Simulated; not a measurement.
The numbers below are computed, except where a source is named.
Question: The americium ion Am3+, 92 electrons, occupied as [Rn] 5f6. Level of theory: scalar-relativistic Kohn-Sham, r2SCAN, spin-unpolarised, spherical densities, finite nucleus; meta-GGA in the generalised Kohn-Sham scheme; Fermi nuclear charge, rms radius 5.9048 fm (a radial shooting solver on a logarithmic mesh with Libxc functionals). Some entries of the table are withheld. Estimate them.

orbital  occ.  eigenvalue (eV)  r(max) (bohr)
1s          2        -125566.5       0.007661
2s          2        -23830.99        0.04594
2p          6        -19584.12        0.03961
3s          2        -6115.460         0.1302
3p          6        -4941.588         0.1338
3d         10        -3967.906         0.1097
4s          2        -1616.518         0.2896
4p          6        -1232.243         0.3108
4d         10        -860.0733         0.3136
4f         14        -472.6764         0.2714
5s          2        -385.7390         0.5979
5p          6              (1)         0.6646
5d         10        -141.4609         0.7456
6s          2         -78.7542          1.264
6p          6         -49.4281            (2)
5f          6         -29.2431         0.9450

Answer: 
(1) 5p eigenvalue (eV): -265.4013
(2) 6p r(max) (bohr): 1.507

Time and hardware: the calculation behind this needed 0.22 s (wall time) on one thread (processor not recorded).
